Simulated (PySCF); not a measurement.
Compound: C4H5FGeO.
InChI=1S/C4H5FGeO/c5-3-1-4(7)6-2-3/h2H,1,6H2

The closed-shell ground state was solved at several levels (PySCF, density fitting, gas phase). Geometry: GFN2-xTB; no solvent, vibrations or thermal averaging. Relativistic effects, spin–orbit coupling among them, are left out although an element past zinc is present.

```
                       level  basis functions  total energy (Eh)  HOMO (eV)  LUMO (eV)  gap (eV)  dipole (D)
B3LYP/pcJ-1 (pcSseg-1 on Ge)              253         -2407.3028      -6.83      -1.71      5.12        1.35
               PBE0/pcSseg-1              168         -2406.5901      -7.08      -1.50      5.58        1.34
```

**Question.** What might wB97X-D/def2-SVPD (204 basis functions) give for the same quantities?

**Answer.** Total energy -2406.9313 Eh, HOMO -8.96 eV, LUMO 0.27 eV, gap 9.23 eV, dipole 1.58 D.

**Question.** Over all these levels, which gives the widest orbital gap and which the narrowest?

**Answer.** wB97X-D/def2-SVPD (range-separated hybrid) has the widest, 9.23 eV, and B3LYP/pcJ-1 (pcSseg-1 on Ge) (global hybrid, 20 % exact exchange) the narrowest, 5.12 eV. Functional and basis both differ between the two, so the spread mixes both effects.

**Question.** How far do the dipole and the HOMO energy spread over the levels?

**Answer.** The dipole runs from 1.34 to 1.58 D (mean 1.42 D) and the HOMO from -8.96 to -6.83 eV.

The pairwise dispersion term of wB97X-D wasn't added to the energies; at a given geometry it leaves orbitals and properties as they are.

Cost: 3 timed runs behind this (inputs of 12 atoms) needed 43 s to 1.8 min of wall time each, on one thread of Arm Neoverse N1. Of these: PBE0/pcSseg-1 NMR shielding, 43 s; TDDFT wB97X-D/def2-SVPD, 79 s. The times give a sense of scale, and aren't a controlled comparison. The hosts were shared, so the times are rough.
